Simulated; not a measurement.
Ideal-gas functions of `C[S][GeH]([F])[F]` at 800 K and 1 bar, from a frequency run at PBE0-D4/def2-TZVP.

Molar mass 158.72 g/mol, point group C1 (symmetry number 1), electronic degeneracy 1, moments of inertia 114.424, 268.348, 339.484 u Å². Harmonic wavenumbers (cm⁻¹, unscaled): 33, 117, 121, 207, 216, 248, 448, 693, 701, 718, 733, 737, 976, 987, 1352, 1469, 1476, 2188, 3069, 3161, 3172.

Use S(trans) = R[1.5 ln M + 2.5 ln T − 1.1517]; rotational temperatures θ = 24.2544 K / I; S(rot) = R[ln(√π/σ · √(T³/θAθBθC)) + 1.5]; for each mode x = 1.438777 ν̃/T, S = R[x/(eˣ − 1) − ln(1 − e⁻ˣ)] and H = RT x/(eˣ − 1); 1 cm⁻¹ = 0.0119627 kJ/mol; R = 8.31446 J/(mol·K).

Problem. By hand: the entropy, in J/(mol·K).

Solution. Translation 192.6. Rotation: θ = 0.212, 0.0904, 0.0714 K, giving 128.0. Vibration, mode by mode: 31.80, 21.29, 21.01, 16.58, 16.23, 15.10, 10.33, 7.00, 6.92, 6.74, 6.59, 6.55, 4.63, 4.56, 2.71, 2.30, 2.28, 0.82, 0.22, 0.19, 0.19, in all 184.0. Electronic 0.0. Sum 504.6 J/(mol·K).

Problem. By hand: H − E and G − E in kJ/mol, counted from the electronic energy.

Solution. Zero-point energy ½ × 22822 × 0.0119627 = 136.5; thermal vibration 65.3; translation, rotation and pV give 4 RT = 26.6. H − E = 228.4 kJ/mol, and G − E = 228.4 − 800 × 504.6/1000 = -175.3 kJ/mol.

Vibration gives 36 % of the entropy, 74.1 J/(mol·K) of it from the modes under 150 cm⁻¹: soft modes count most, and the harmonic formula is weakest for them. The sum counts one conformer and one mirror image; others add a mixing term.

Wall times of runs on this molecule (9 atoms): PBE0-D4/def2-TZVP relaxation, 41 s; PBE0-D4/def2-TZVP vibrational analysis, 1.9 min. They ran on 4 threads (processor not recorded). The program was a development build.
